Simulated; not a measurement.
Reactions of `FC=C(F)C(F)F`.

Computed with an electronic-structure code on PBE0-D4/def2-TZVP structures; ΔE is electronic, products minus reactants. CCSD(T)/CBS is the MP2 limit (def2-TZVPP, def2-QZVPP) plus CCSD(T) − MP2 in def2-TZVPP, frozen cores. This one scheme is used for every species, atoms too. Double bonds are as drawn, so ΔE can hold a change between cis and trans. DFT in def2-TZVPP. No spin–orbit coupling; open shells (•) take unrestricted orbitals. Spin–orbit coupling would lower the free atoms: a little for C, F. For Br outer-core shells are correlated without core-valence functions, so the limit isn't a true one: a few kJ/mol of doubt a bond, and 10 to 20 or more in all where bonds break to atoms. Scalar relativity is left out up to krypton. One conformer a species, not always the lowest.

```json
{"reaction": "`F/C=C(\\F)C(F)F` + H₂ → `C=C(F)C(F)F` + H–F", "CCSD(T)/CBS(def2) (kJ/mol)": "?"}
{"reaction": "`F/C=C(\\F)C(F)F` + H₂ → `F/C=C/C(F)F` + H–F", "CCSD(T)/CBS(def2) (kJ/mol)": "?"}
{"reaction": "`F/C=C(\\F)C(F)F` + `FCF` → `F/C(=C/C(F)F)C(F)F` + H–F", "CCSD(T)/CBS(def2) (kJ/mol)": "-71"}
{"reaction": "`F/C=C(\\F)C(F)F` → 3 C• + 4 F• + 2 H•", "CCSD(T)/CBS(def2) (kJ/mol)": "3730"}
{"reaction": "`F/C=C(\\F)C(F)F` → `FC(F)=CC(F)F`", "CCSD(T)/CBS(def2) (kJ/mol)": "?"}
{"reaction": "`F/C=C(\\F)C(F)F` + `OC(F)(F)F` → `FC(F)OC(F)(F)F` + `F/C=C/F`", "CCSD(T)/CBS(def2) (kJ/mol)": "29"}
{"reaction": "`F/C=C(\\F)C(F)F` → `FC=C(F)F` + `[CH]F`", "CCSD(T)/CBS(def2) (kJ/mol)": "402"}
{"reaction": "`F/C=C(\\F)C(F)F` + `N[SiH3]` → `FC(F)N[SiH3]` + `F/C=C/F`", "CCSD(T)/CBS(def2) (kJ/mol)": "-3"}
{"reaction": "`F/C=C(\\F)C(F)F` → `F[C]F` + `F/C=C/F`", "CCSD(T)/CBS(def2) (kJ/mol)": "248"}
{"reaction": "`F/C=C(\\F)C(F)F` + HBr → `F/C=C(\\F)Br` + `FCF`", "CCSD(T)/CBS(def2) (kJ/mol)": "41"}
```

**Question.** Fill in the missing values. (Estimate.)

**Answer.** The program gave: `F/C=C(\F)C(F)F` + H₂ → `C=C(F)C(F)F` + H–F: -126.6 kJ/mol; `F/C=C(\F)C(F)F` + H₂ → `F/C=C/C(F)F` + H–F: -126.8 kJ/mol; `F/C=C(\F)C(F)F` → `FC(F)=CC(F)F`: -40.3 kJ/mol.

Largest T1 diagnostic: 0.018, for `[CH]F`.

Wall times of runs on species here (2 to 12 atoms): PBE0-D4/def2-TZVPP single point (18 runs), 0.05 to 9.6 s each on 2 to 4 threads, plus one NVIDIA H100 GPU for one of the runs; CCSD(T)/def2-TZVPP single point (18 runs), 0.1 s to 5.1 min each on 2 to 4 threads, plus one NVIDIA H100 GPU for 2 of the runs. They ran on various AMD EPYC, Arm Neoverse and Intel Xeon processors (where recorded). Some hosts and some GPUs were shared, and the program was a development build.
